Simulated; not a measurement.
All-electron atom: Li III in 1s0.5 2p0.5 (fractional occupations, a model configuration). Method: scalar-relativistic Kohn-Sham, r2SCAN, spin-unpolarised, spherical densities, finite nucleus; meta-GGA in the generalised Kohn-Sham scheme; Fermi nuclear charge, rms radius 2.444 fm; without spin polarisation the odd electron is poorly described; computed with a radial shooting solver on a logarithmic mesh with Libxc functionals.

Normalised radial functions P(r) = r R(r), r in bohr:

```
   r/bohr * 2s, o 2p (the largest magnitude, 0.726, reaches the edge; | marks zero, & curves that meet)
  0.04865                             o    *
  0.05895                             o     *
  0.07142                             o      *
  0.08654                             |o      *
   0.1049                             |o       *
   0.1271                             |o        *
    0.154                             | o        *
   0.1865                             |  o        *
    0.226                             |  o         *
   0.2739                             |    o       *
   0.3318                             |     o     *
   0.4053                             |        o*
   0.4911                             |       *  o
    0.595                             |   *         o
    0.721                           * |                o
   0.8736                     *       |                   o
    1.059              *              |                      o
    1.283        *                    |                         o
    1.554   *                         |                         o
    1.883  *                          |                        o
    2.282    *                        |                     o
    2.787         *                   |                o
    3.377               *             |           o
    4.091                     *       |      o
    4.957                         *   |  o
    6.007                            *|o
    7.278                             &
```

2s (empty): eigenvalue -22.052 eV, 1 radial node at r = 0.679 bohr, <r> = 2.17 bohr, 90 % of the charge inside 3.30 bohr. 2p: eigenvalue -20.424 eV, 0 radial nodes, <r> = 1.92 bohr, 90 % of the charge inside 3.07 bohr.

Cost: the calculation behind this took 0.04 s of wall time on one thread (processor not recorded).
